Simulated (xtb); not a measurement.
CH6AlClSi, SMILES [CH3][Al]([SiH3])[Cl]. All values are semi-empirical tight-binding results from xtb (GFN2-xTB unless named), good for trends rather than for accurate numbers. Coordinates come from a GFN2-xTB optimisation. The structure was generated by enumeration; whether it is a known compound was not checked.

A frequency run showed that this geometry is not a minimum.

For metal compounds this method's bond lengths and energies can be far off.

Computed properties:
The orbital gap comes out as 3.61 eV.
